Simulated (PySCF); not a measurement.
Method: PBE-D3(BJ)/def2-TZVP // TPSS-D3(BJ)/def2-SVP (PySCF 2.14.0). Isolated molecules, 0 K electronic values unless said otherwise. One relaxed conformer stands for a flexible species; it need not be the lowest. 

Reference species: [Cu(CNH)(OH)] (neutral, multiplicity 1).

* **mean distance from the central atom to its bonded neighbours**: 1.777 Å
* **LUMO**: -2.22 eV
* **charge on the central atom (Mulliken)**: 0.23 e
* **HOMO**: -5.16 eV

Changed species: [Cu(NH3)(Cl)] (L = NH3, X = Cl; the reference has L = CNH, X = OH).

Question: What does the change do to the mean distance from the central atom to its bonded neighbours, LUMO, charge on the central atom (Mulliken) and HOMO?

Answer: the mean distance from the central atom to its bonded neighbours rises by 0.237 Å, to 2.014 Å; the LUMO increases by 0.53 eV, to -1.69 eV; the charge on the central atom (Mulliken) falls by 0.04 e, to 0.19 e; the HOMO increases by 0.13 eV, to -5.03 eV.
